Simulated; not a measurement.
Ionisation ladder of protactinium, from Pa I to Pa XXII. Each ion is in the ground configuration listed by NIST, and IE = E(next ion) - E(this ion). Method: Dirac Kohn-Sham, PBE, spin-unpolarised, spherical densities, finite nucleus; open shells fill j = l - 1/2 first; Fermi nuclear charge, rms radius 5.6995 fm; computed with a radial shooting solver on a logarithmic mesh with Libxc functionals.

| species | configuration | E (hartree) | IE, Delta-SCF (eV) | <r> HOMO (bohr) | IE, NIST (eV) | kind | error (eV) |
|---|---|---|---|---|---|---|---|
| Pa I | [Rn] 5f2 6d1 7s2 | -27286.4309 | 5.635 | 1.60 | 5.9 | semi-emp. | -0.255 |
| Pa II | [Rn] 5f2 7s2 | -27286.2238 | 12.626 | 1.54 | 11.9 | semi-emp. | +0.726 |
| Pa III | [Rn] 5f2 6d1 | -27285.7598 | 18.199 | 2.76 | 18.6 | semi-emp. | -0.401 |
| Pa IV | [Rn] 5f2 | -27285.0910 | 31.156 | 1.48 | 30.9 | semi-emp. | +0.256 |
| Pa V | [Rn] 5f1 | -27283.9460 | 45.629 | 1.38 | 44.3 | theory | +1.329 |
| Pa VI | [Rn] | -27282.2692 | 73.529 | 1.76 | 72 | theory | +1.529 |
| Pa VII | [Hg] 6p5 | -27279.5670 | 86.199 | 1.73 | 85 | theory | +1.099 |
| Pa VIII | [Hg] 6p4 | -27276.3993 | 99.206 | 1.69 | 99 | theory | +0.306 |
| Pa IX | [Hg] 6p3 | -27272.7535 | 112.52 | 1.66 | 111 | theory | +1.5 |
| Pa X | [Hg] 6p2 | -27268.6185 | 138.92 | 1.49 | 137 | theory | +1.9 |
| Pa XI | [Hg] 6p1 | -27263.5132 | 154.07 | 1.47 | 153 | theory | +1.1 |
| Pa XII | [Hg] | -27257.8513 | 190.92 | 1.35 | 187 | theory | +3.9 |
| Pa XIII | [Xe] 4f14 5d10 6s1 | -27250.8353 | 207.65 | 1.34 | 203 | theory | +4.7 |
| Pa XIV | [Xe] 4f14 5d10 | -27243.2043 | 292.54 | 0.878 | 292 | theory | +0.5 |
| Pa XV | [Xe] 4f14 5d9 | -27232.4536 | 317.85 | 0.867 | 316 | theory | +1.8 |
| Pa XVI | [Xe] 4f14 5d8 | -27220.7729 | 343.62 | 0.856 | 342 | theory | +1.6 |
| Pa XVII | [Xe] 4f14 5d7 | -27208.1452 | 369.84 | 0.846 | 369 | theory | +0.8 |
| Pa XVIII | [Xe] 4f14 5d6 | -27194.5538 | 396.49 | 0.836 | 395 | theory | +1.5 |
| Pa XIX | [Xe] 4f14 5d5 | -27179.9830 | 423.57 | 0.826 | 423 | theory | +0.6 |
| Pa XX | [Xe] 4f14 5d4 | -27164.4172 | 461.08 | 0.799 | 460 | theory | +1.1 |
| Pa XXI | [Xe] 4f14 5d3 | -27147.4729 | 489.52 | 0.791 | 488 | theory | +1.5 |
| Pa XXII | [Xe] 4f14 5d2 | -27129.4832 | 518.36 | 0.782 | 518 | theory | +0.4 |

Reference values: NIST Atomic Spectra Database (exp. = measured, semi-emp. = semi-empirical, theory = theoretical value adopted there). Errors are taken from the NIST values before rounding. The ionisation energy per charge of the ion left behind rises most, in proportion, at Pa VI ([Rn]), from 9.126 to 12.255 eV. Against the entries that are not theoretical the mean signed error is +0.1 % and the largest +6.1 %. Spin polarisation and multiplet splitting are left out, so open shells lie too high by an amount that depends on their filling.

Beside tabulated values, note that spin-unpolarised runs miss the spin-polarisation part of the exchange energy of open shells.

Timing: 23 timed runs behind this took 0.16 to 3.9 s of wall time each (median 0.18 s), on one thread (processor not recorded).
